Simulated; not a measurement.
Values are calculated unless marked as measured or tabulated.
All-electron atom: Ni3+ in [Ne] 3s1 3p6 3d7 4s1 (not the ground configuration). Code: a radial shooting solver on a logarithmic mesh with Libxc functionals. Model: non-relativistic Kohn-Sham, OLYP, spin-polarised, spherical densities, point nucleus; open shells are filled with parallel spins first.

Local quantities along the radius. ELF = 1/(1 + alpha^2) is the electron localisation function; alpha = (tau - tau_W)/tau_unif compares the Pauli kinetic energy density with that of the uniform gas (summed over spins).

r (bohr)    ELF    alpha
0.001787  1.000  0.01519
0.002327  1.000  0.01581
0.003006  1.000  0.01664
0.003914  1.000  0.01782
0.005097  1.000  0.01948
0.006637  1.000  0.02189
0.008573  0.999  0.02535
0.01116   0.999  0.03086
0.01454   0.998  0.03991
0.01893   0.997  0.05577
0.02445   0.993  0.08478
0.03184   0.979   0.1470
0.04146   0.922   0.2911
0.05355   0.723   0.6186
0.06973   0.394    1.241
0.0908    0.290    1.565
0.1182    0.473    1.055
0.1527    0.726   0.6151
0.1989    0.807   0.4894
0.259     0.655   0.7252
0.3372    0.264    1.670
0.4356    0.282    1.596
0.5672    0.630   0.7659
0.7385    0.742   0.5891
0.9616    0.636   0.7563
1.242     0.356    1.344
1.617     0.183    2.111
2.106     0.302    1.520
2.721     0.586   0.8410
3.543     0.751   0.5765
4.613     0.727   0.6132
6.007     0.389    1.253

On this mesh the ELF has minima near r = 0.091, 0.38, 1.6 bohr, which separate the shells, and maxima near 0.20 (0.81), 0.74 (0.74), 4.1 (0.77).

Self-consistent cycle (total energy in hartree, residual of the potential): 1: -1498.208137, 6e+00; 2: -1501.104929, 3e+00; 3: -1502.146101, 4e-01; 4: -1502.151087, 4e-01; 5: -1502.173736, 4e-02; 6: -1502.173973, 4e-03; 7: -1502.173975, 3e-03; 8: -1502.173976, 1e-04; 9: -1502.173976, 2e-05; 10: -1502.173976, 8e-06; 11: -1502.173976, 4e-07; 12: -1502.173976, 2e-08; 13: -1502.173976, 9e-09; 14: -1502.173976, 4e-09.

Run time: the run behind this took 0.17 s of wall time on one thread (processor not recorded).
